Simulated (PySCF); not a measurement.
**`C([C@H](F)Br)(F)(F)F`, C2HBrF4: shieldings with and without spin–orbit coupling**

Mapped SMILES: `[F:1][C@H:2]([Br:3])[C:4]([F:5])([F:6])[F:7]`. Each H is labelled by its parent atom.

[PySCF 2.14 with density-fitted X2C routines: GIAO shieldings; PBE0/pcJ-1 (dyall-v2z on Br), gas phase, finite nuclei, structure from PBE0-D3(BJ)/def2-SVP]

Equivalent atoms are averaged.

Isotropic shieldings, Schrödinger Hamiltonian:
```
   atoms  σ (ppm)
     Br3     2076
      F1    356.0
F5/F6/F7    272.1
      C2     81.0
      C4     57.0
   H(C2)    25.23
```

(1) Give the shieldings of the two-component calculation and the changes.

(2) How much does spin–orbit coupling lower the total energy, and what happens to the HOMO–LUMO gap?

## Answers

(1) 
| atoms | place against the nearest atom past Zn | scalar change | spin change | σ, full (ppm) |
| --- | --- | --- | --- | --- |
| Br3 | itself | -19 | +327 | 2383 |
| F1 | 2 bonds away | -1.5 | +6.3 | 360.8 |
| F5/F6/F7 | 3 bonds away | -0.5 | +5.1 | 276.8 |
| C2 | bonded | -1.1 | +16.2 | 96.1 |
| C4 | 2 bonds away | -0.2 | +3.6 | 60.4 |
| H(C2) | 2 bonds away | -0.02 | -0.03 | 25.18 |

Scalar change: spin-free X2C less non-relativistic. Spin change: spin–orbit X2C less spin-free X2C; at a heavy nucleus it also holds the spin-dependent field terms, which shield all compounds of the element alike (a few ppm at F already). Among H and C the largest spin change is at C2 (bonded): shielded by 16.2 ppm, so its chemical shift falls against a spin-free estimate.

(2) With screened-nuclear spin–orbit coupling the energy falls by 2.1 eV, nearly all of it in the cores of the heavy atoms; the gap goes from 8.11 to 8.02 eV.

Timing: 3 timed runs behind this (PBE0/pcJ-1 Br:dyall-v2z NMR shielding; inputs of 8 atoms) needed 58 s to 3.2 min of wall time each, on one thread of Arm Neoverse V2. The hosts were shared with other jobs.
